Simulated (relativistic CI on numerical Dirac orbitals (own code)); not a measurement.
# Forbidden transitions in Lr32+

These numbers are calculated, not measured: Dirac-Coulomb-Breit CI, orbitals from a KLI potential per configuration, model QED (radiative potential, 1s self-energy scaled to tabulated hydrogen-like ionisation energies), unscaled Slater integrals (own radial code, finite nucleus).

CI space (outside the closed core [Kr] 4d10 4f14): 5s²5p⁶5d³, 5s²5p⁶5d²5f, 5s²5p⁵5d⁴, 5s²5p⁶5d²5g, 5s²5p⁶5d²6s, 5s²5p⁵5d³5f, 5s5p⁶5d⁴, 5s²5p⁶5d5f6s, 5s²5p⁶5d²6p, 5s²5p⁵5d³5g, 5s5p⁶5d³5f, 5s²5p⁶5d6s6p, 5s²5p⁶5d²6d, 5s²5p⁶5d5f5g, 5s²5p⁵5d³6s, 5s5p⁶5d³5g, 5s²5p⁶5d²6f, 5s²5p⁶5d5g6p, 5s²5p⁶5d²7s, 5s²5p⁶5d²7p, 5s²5p⁶5d²6g, 5s5p⁶5d²5f6s, 5s²5p⁶5d²7d, 5s²5p⁶5d5f², 5s²5p⁶5f³, 5s²5p⁶5f²5g, 5s²5p⁶5f²6s, 5s²5p⁵5d5f³, 5s²5p⁶5d6s², 5s²5p⁶5f6s², 5s²5p⁶5g6s², 5s²5p⁵5d5f6s², 5s²5p⁶5d6p², 5s²5p⁶5f6p², 5s²5p⁶5g6p², 5s²5p⁶6s6p², 5s²5p⁵5d5f6p². Double excitations out of closed p, d and f shells are left out; levels of such configurations are missing from the list, as are those of other unlisted configurations, and high levels can miss mixing partners. These lack a partner that the ground configuration has and come out too high: 5s²5p⁶5d²6p, 5s²5p⁵5d³5g, 5s5p⁶5d³5f, 5s²5p⁶5d²6d, 5s²5p⁵5d³6s.

```tsv
λ vac (nm)	Lower	Upper	Type	A (s⁻¹)	log gf
5.1533	5s²5p⁶5d³ ⁴F3/2 [1]	5s²5p⁶5d²6s ⁴P1/2 [183]	E2	7.28e+07	-4.24
5.2506	5s²5p⁶5d³ ⁴F5/2 [2]	5s²5p⁶5d²6s ⁴F7/2 [205]	E2	5.30e+07	-3.76
5.2783	5s²5p⁶5d³ ⁴F3/2 [1]	5s²5p⁶5d²6s ⁴F5/2 [168]	E2	8.38e+07	-3.68
5.2868	5s²5p⁶5d³ ⁴P3/2 [3]	5s²5p⁶5d²6s ⁴F7/2 [205]	E2	2.14e+07	-4.14
5.3013	5s²5p⁶5d³ ⁴F3/2 [1]	5s²5p⁶5d²6s ⁴F3/2 [164]	E2	3.20e+07	-4.27
5.3200	5s²5p⁶5d³ ²G7/2 [4]	5s²5p⁶5d²6s ⁴F7/2 [205]	E2	1.63e+07	-4.26
5.3201	5s²5p⁶5d³ ²H9/2 [5]	5s²5p⁶5d²6s ⁴F7/2 [205]	E2	1.15e+07	-4.41
5.6406	5s²5p⁶5d³ ⁴F5/2 [2]	5s²5p⁶5d²6s ⁴P1/2 [183]	E2	1.94e+07	-4.73
5.7907	5s²5p⁶5d³ ⁴F5/2 [2]	5s²5p⁶5d²6s ⁴F5/2 [168]	E2	1.67e+07	-4.30
5.8140	5s²5p⁶5d³ ⁴F7/2 [8]	5s²5p⁶5d²6s ⁴F5/2 [208]	E2	6.13e+07	-3.73
5.8184	5s²5p⁶5d³ ⁴F5/2 [2]	5s²5p⁶5d²6s ⁴F3/2 [164]	E2	4.18e+07	-4.07
5.8309	5s²5p⁶5d³ ⁴F7/2 [8]	5s²5p⁶5d²6s ⁴F7/2 [205]	E2	2.62e+07	-3.97
5.8628	5s²5p⁶5d³ ⁴P3/2 [3]	5s²5p⁶5d²6s ⁴F3/2 [164]	E2	3.55e+07	-4.14
5.8715	5s²5p⁶5d³ ⁴F9/2 [9]	5s²5p⁶5d²6s ⁴F7/2 [205]	E2	3.35e+07	-3.86
5.8753	5s²5p⁶5d³ ²G7/2 [4]	5s²5p⁶5d²6s ⁴F5/2 [168]	E2	3.82e+07	-3.93
5.8754	5s²5p⁶5d³ ²H9/2 [5]	5s²5p⁶5d²6s ⁴F5/2 [168]	E2	7.00e+07	-3.66
5.9037	5s²5p⁶5d³ ²G7/2 [4]	5s²5p⁶5d²6s ⁴F3/2 [164]	E2	2.61e+07	-4.26
5.9078	5s²5p⁶5d³ ²D5/2 [7]	5s²5p⁶5d²6s ⁴P1/2 [183]	E2	1.09e+08	-3.94
5.9080	5s²5p⁶5d³ ⁴P1/2 [6]	5s²5p⁶5d²6s ⁴F3/2 [164]	E2	1.94e+07	-4.39
5.9490	5s²5p⁶5d³ ²H11/2 [13]	5s²5p⁶5d²6s ⁴F7/2 [205]	E2	1.45e+07	-4.21
```

Terms are leading LS components. Brackets give the number of a level in order of energy, since labels repeat. The list gives strong lines, with weight on those to low levels, among the lowest 400 of 9538 levels, so that lines to higher ones, which can be the strongest, are missing. Levels whose partners in the same complex of configurations lie outside the list can be far off, and so can their lines. Rates are taken at the computed energies, electric ones in the length gauge.

At this charge energies of transitions that change n are usually good to better than 1 %, and those within a shell (Δn = 0) to a few per cent. Terms inside the open d or f shell come out 10 to 20 % too wide with unscaled integrals.

LS names give the leading component of a level, which can be under half, so a name can repeat, a term be missing and a line seem to break the LS rules.

Timing: the run behind this took 15 s of wall time on one thread of Arm Neoverse V1. The host was shared with other jobs.
